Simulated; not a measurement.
Species: Bk XCIV. Configuration: [He] 2s2. Calculated with a radial shooting solver on a logarithmic mesh with Libxc functionals: scalar-relativistic Kohn-Sham, r2SCAN, spin-polarised, spherical densities, finite nucleus; meta-GGA in the generalised Kohn-Sham scheme; Fermi nuclear charge, rms radius 5.82 fm (estimated from 0.836 A^(1/3) + 0.57 fm).

Unscreened Slater integrals over Kohn-Sham orbitals (eV). They are taken over the spin-up orbitals.

| integral | value |
|---|---|
| F0(2s,2s) | 482.84 |
| F0(2s,1s) | 693.50 |
| G0(2s,1s) | 78.061 |
| F0(1s,1s) | 2091.1 |

Time and hardware: the run behind this took 0.07 s on one thread (processor not recorded).
